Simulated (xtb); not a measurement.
Relaxation of [cyclohexasilane]+ (intended: bonds 12 H–Si, 6 Si–Si; every atom displaced at random, sigma 0.30 A). Method: GFN2-xTB (xtb 6.7.1).

```bash
xtb start.xyz --gfn 2 --chrg 1 --uhf 1 --ohess vtight --cycles 600 --iterations 500
```

```xyz
18

Si    -1.507902    -1.732869    -0.305583
Si    -2.398663     1.223215    -0.492861
Si    -0.350930     1.356988    -1.088262
Si     1.928877     1.391370     0.323870
Si     1.709571    -0.450098     0.561770
Si     0.826838    -2.078650     1.066305
H     -1.536679    -2.679465    -1.223983
H     -2.543158    -2.402030     1.234314
H     -3.527952     0.483317    -1.105987
H     -2.077786     1.729506     0.973557
H     -0.483829     0.975600    -2.461581
H     -0.835012     3.402651    -2.355163
H      2.648074     2.223337    -1.204100
H      1.209427     2.910745     0.563833
H      3.649822    -0.849930     0.939475
H      2.295092    -1.741151    -0.860322
H      0.274955    -0.760105     2.997747
H      0.719281    -3.002292     2.436972
```

Output:

```
   -------------------------------------------------
          |                Calculation Setup                |
           -------------------------------------------------

          program call               : xtb start.xyz --gfn 2 --chrg 1 --uhf 1 --ohess vtight --cycles 600 --iterations 500
          coordinate file            : start.xyz


molecular fragmentation (1/2 indicates fragments):
111111121112122222
# atoms in fragment 1/2:    11     7
 fragment masses (1/2) :      173.55        7.06
CMA distance (Bohr)    :   1.970
constraining FC (au)   :  0.0500

           -------------------------------------------------
          |                 G F N 2 - x T B                 |
           -------------------------------------------------

        Reference                      10.1021/acs.jctc.8b01176
      * Hamiltonian:
        H0-scaling (s, p, d)           1.850000    2.230000    2.230000
        zeta-weighting                 0.500000
      * Dispersion:
        s8                             2.700000
        a1                             0.520000
        a2                             5.000000
        s9                             5.000000
      * Repulsion:
        kExp                           1.500000    1.000000
        rExp                           1.000000
      * Coulomb:
        alpha                          2.000000
        third order                    shell-resolved
        anisotropic                    true
        a3                             3.000000
        a5                             4.000000
        cn-shift                       1.200000
        cn-exp                         4.000000
        max-rad                        5.000000


          ...................................................
          :                      SETUP                      :
          :.................................................:
          :  # basis functions                  72          :
          :  # atomic orbitals                  66          :
          :  # shells                           30          :
          :  # electrons                        35          :
          :  max. iterations                   500          :
          :  Hamiltonian                  GFN2-xTB          :
          :  restarted?                      false          :
          :  GBSA solvation                  false          :
          :  PC potential                    false          :
          :  electronic temp.          300.0000000     K    :
          :  accuracy                    1.0000000          :
          :  -> integral cutoff          0.2500000E+02      :
          :  -> integral neglect         0.1000000E-07      :
          :  -> SCF convergence          0.1000000E-05 Eh   :
          :  -> wf. convergence          0.1000000E-03 e    :
          :  Broyden damping             0.4000000          :
          :  net charge                          1          :
          :  unpaired electrons                  1          :
          ...................................................

 iter      E             dE          RMSdq      gap      omega  full diag
   1    -15.3224502 -0.153225E+02  0.119E+01    0.86       0.0  T
   2    -15.1409465  0.181504E+00  0.918E+00    0.27       1.0  T
   3    -14.6296576  0.511289E+00  0.856E+00    0.15       1.0  T
   4    -15.1736713 -0.544014E+00  0.771E+00    0.65       1.0  T
   5    -15.6657992 -0.492128E+00  0.355E+00    0.78       1.0  T
   6    -15.6605494  0.524984E-02  0.300E+00    0.39       1.0  T
   7    -15.7049208 -0.443715E-01  0.223E+00    0.63       1.0  T
   8    -15.7175910 -0.126701E-01  0.141E+00    0.53       1.0  T
   9    -15.7186799 -0.108897E-02  0.115E+00    0.54       1.0  T
  10    -15.7236102 -0.493027E-02  0.731E-01    0.56       1.0  T
  11    -15.7252344 -0.162416E-02  0.781E-01    0.54       1.0  T
  12    -15.7257065 -0.472136E-03  0.746E-01    0.54       1.0  T
  13    -15.7258964 -0.189865E-03  0.754E-01    0.54       1.0  T
  14    -15.7257951  0.101288E-03  0.757E-01    0.54       1.0  T
  15    -15.7245150  0.128012E-02  0.776E-01    0.51       1.0  T
  16    -15.7182145  0.630046E-02  0.124E+00    0.50       1.0  T
  17    -15.7225272 -0.431268E-02  0.832E-01    0.49       1.0  T
  18    -15.7274060 -0.487879E-02  0.538E-01    0.54       1.0  T
  19    -15.7272973  0.108685E-03  0.431E-01    0.54       1.0  T
  20    -15.6629883  0.643090E-01  0.283E+00    0.32       1.0  T
  21    -15.5707240  0.922643E-01  0.395E+00    0.15       1.0  T
  22    -15.6173501 -0.466262E-01  0.347E+00    0.19       1.0  T
  23    -15.6552834 -0.379333E-01  0.297E+00    0.30       1.0  T
  24    -15.6606077 -0.532429E-02  0.289E+00    0.32       1.0  T
  25    -15.6686124 -0.800466E-02  0.274E+00    0.35       1.0  T
  26    -15.7184311 -0.498188E-01  0.120E+00    0.49       1.0  T
  27    -15.7279171 -0.948602E-02  0.289E-01    0.54       1.0  T
  28    -15.7273325  0.584657E-03  0.427E-01    0.53       1.0  T
[...]
     1  14 Si       8   1 H                                       1.4644322
     2  14 Si       9   1 H                                       1.4643861
     2  14 Si      10   1 H                                       1.4676399
     3  14 Si      11   1 H                                       1.4677370
     3  14 Si      12   1 H                                       1.4643470 (min)
     4  14 Si      13   1 H                                       1.4644428
     4  14 Si      14   1 H                                       1.4675836
     5  14 Si      15   1 H                                       1.4645134
     5  14 Si      16   1 H                                       1.4677945
     6  14 Si      17   1 H                                       1.4675997
     6  14 Si      18   1 H                                       1.4645395

 * 2 distinct bonds (by element types)

   Z      Z             #   av. dist./Å        max./Å        min./Å
   1 H   14 Si         12     1.4660582     1.4677945     1.4643470
  14 Si  14 Si          6     2.3759905     2.3761943     2.3756978

           -------------------------------------------------
          |               Frequency Printout                |
           -------------------------------------------------
 projected vibrational frequencies (cm⁻¹)
eigval :       -0.00    -0.00    -0.00    -0.00     0.00     0.00
eigval :       38.89    39.38    70.83    89.70    90.00   135.33
eigval :      285.56   285.75   300.37   300.61   301.79   316.59
eigval :      328.56   328.75   350.01   350.43   385.70   397.85
eigval :      398.07   411.00   413.61   435.12   435.50   445.11
eigval :      446.15   466.69   467.27   527.73   527.93   552.23
eigval :      793.85   794.00   800.50   804.50   804.63   831.61
eigval :     2203.30  2203.72  2206.45  2216.76  2217.19  2231.33
eigval :     2240.62  2240.75  2243.25  2243.99  2244.16  2244.61
 reduced masses (amu)
   1: 24.90   2: 25.28   3: 24.68   4: 25.58   5: 25.95   6: 25.66   7: 20.02   8: 20.02
   9: 18.50  10: 24.95  11: 24.96  12: 20.38  13:  6.06  14:  6.05  15: 18.22  16: 18.46
  17:  7.86  18: 22.50  19: 12.34  20: 12.33  21:  3.60  22:  3.51  23: 13.25  24: 24.90
  25: 24.92  26: 22.52  27:  1.87  28:  2.06  29:  2.12  30:  5.06  31:  3.95  32:  3.91
  33:  3.90  34:  2.43  35:  2.42  36:  1.78  37:  2.00  38:  2.00  39:  2.00  40:  2.08
  41:  2.08  42:  2.19  43:  1.92  44:  1.92  45:  1.85  46:  1.95  47:  1.95  48:  1.66
  49:  1.82  50:  1.82  51:  1.88  52:  1.99  53:  1.97  54:  1.86
 IR intensities (km·mol⁻¹)
   1:  1.98   2:  1.97   3:  1.43   4:  2.91   5:  4.74   6:  3.52   7:  1.41   8:  0.96
   9:  0.01  10:  0.02  11:  0.00  12:  8.16  13:  0.09  14:  0.01  15:  0.60  16:  0.66
  17: 28.58  18:  0.00  19: 56.85  20: 58.10  21: 15.19  22: 16.17  23:  0.05  24:  0.00
  25:  0.00  26:  0.02  27:  0.07  28:  0.03  29:  0.05  30:  0.05  31:  0.02  32: 71.38
  33: 76.39  34:  0.05  35:  0.08  36:  0.23  37:  0.21  38:  0.43  39:377.39  40:479.10
  41:465.42  42:  0.06  43: 11.26  44:  7.78  45:  0.29  46:  0.08  47:  0.02  48: 61.76
  49:  8.84  50:  8.80  51:165.81  52:859.22  53:777.65  54:329.70
 Raman intensities (Ä⁴*amu⁻¹)
   1:  0.00   2:  0.00   3:  0.00   4:  0.00   5:  0.00   6:  0.00   7:  0.00   8:  0.00
   9:  0.00  10:  0.00  11:  0.00  12:  0.00  13:  0.00  14:  0.00  15:  0.00  16:  0.00
  17:  0.00  18:  0.00  19:  0.00  20:  0.00  21:  0.00  22:  0.00  23:  0.00  24:  0.00
  25:  0.00  26:  0.00  27:  0.00  28:  0.00  29:  0.00  30:  0.00  31:  0.00  32:  0.00
  33:  0.00  34:  0.00  35:  0.00  36:  0.00  37:  0.00  38:  0.00  39:  0.00  40:  0.00
  41:  0.00  42:  0.00  43:  0.00  44:  0.00  45:  0.00  46:  0.00  47:  0.00  48:  0.00
Refinement of some symmetry elements was terminated before convergence was reached.
Some symmetry elements may remain unidentified.
Molecule has the following symmetry elements: (i) (C3) 3*(C2) (S6) 3*(sigma)
It seems to be the D3d point group
  49:  0.00  50:  0.00  51:  0.00  52:  0.00  53:  0.00  54:  0.00
 output can be read by thermo (or use thermo option).
 writing <g98.out> molden fake output.
 recommended (thermochemical) frequency scaling factor: 1.0
           -------------------------------------------------
          |             Thermodynamic Functions             |
           -------------------------------------------------

d3d symmetry found (for desy threshold:  0.10E+00) used in thermo

          ...................................................
          :                      SETUP                      :
          :.................................................:
          :  # frequencies                          48      :
          :  # imaginary freq.                       0      :
          :  linear?                             false      :
          :  only rotor calc.                    false      :
          :  symmetry                              d3d      :
          :  rotational number                       6      :
          :  scaling factor                  1.0000000      :
          :  rotor cutoff                   50.0000000 cm⁻¹ :
          :  imag. cutoff                  -20.0000000 cm⁻¹ :
          :.................................................:

    mode    ω/cm⁻¹     T·S(HO)/kcal·mol⁻¹    T·S(FR)/kcal·mol⁻¹   T·S(vib)
   ------------------------------------------------------------------------
       1     38.89    -1.58458 ( 26.80%)    -1.13078 ( 73.20%)    -1.25239
       2     39.38    -1.57729 ( 27.78%)    -1.12713 ( 72.22%)    -1.25217
       3     70.83    -1.23137 ( 80.11%)    -0.95326 ( 19.89%)    -1.17606
       4     89.70    -1.09320 ( 91.20%)    -0.88333 (  8.80%)    -1.07472
       5     90.00    -1.09127 ( 91.30%)    -0.88235 (  8.70%)    -1.07309
       6    135.33    -0.85533 ( 98.17%)    -0.76152 (  1.83%)    -0.85362
       7    285.56    -0.44726 ( 99.91%)    -0.54034 (  0.09%)    -0.44735
       8    285.75    -0.44694 ( 99.91%)    -0.54015 (  0.09%)    -0.44702
   ------------------------------------------------------------------------

   temp. (K)  partition function   enthalpy   heat capacity  entropy
                                   cal/mol     cal/K/mol   cal/K/mol   J/K/mol
 298.15  VIB  0.154E+06             8097.088     49.326     48.382
         ROT  0.208E+06              888.752      2.981     27.317
         INT  0.321E+11             8985.841     52.307     75.699
         TR   0.235E+28             1481.254      4.968     41.461
         TOT                       10467.0946    57.2750   117.1602   490.1982

       T/K    H(0)-H(T)+PV         H(T)/Eh          T*S/Eh         G(T)/Eh
   ------------------------------------------------------------------------
    298.15    0.166804E-01    0.111196E+00    0.556666E-01    0.555298E-01
   ------------------------------------------------------------------------

         :::::::::::::::::::::::::::::::::::::::::::::::::::::
         ::                  THERMODYNAMIC                  ::
         :::::::::::::::::::::::::::::::::::::::::::::::::::::
         :: total free energy         -15.948291367040 Eh   ::
         ::.................................................::
         :: total energy              -16.003821181926 Eh   ::
         :: zero point energy           0.094516026331 Eh   ::
         :: G(RRHO) w/o ZPVE           -0.038986211445 Eh   ::
         :: G(RRHO) contrib.            0.055529814886 Eh   ::
         :::::::::::::::::::::::::::::::::::::::::::::::::::::

optimized geometry written to: xtbopt.xyz


           -------------------------------------------------
          | TOTAL ENERGY              -16.003821181926 Eh   |
          | TOTAL ENTHALPY            -15.892624778578 Eh   |
          | TOTAL FREE ENERGY         -15.948291367040 Eh   |
          | GRADIENT NORM               0.000866219124 Eh/α |
          | HOMO-LUMO GAP               3.020769740949 eV   |
           -------------------------------------------------
```

xtb reports convergence, with a small residual gradient norm of 0.00087 Eh/bohr. The ring keeps all its bonds and ends in a D3d structure with no imaginary frequencies, a minimum at this level.
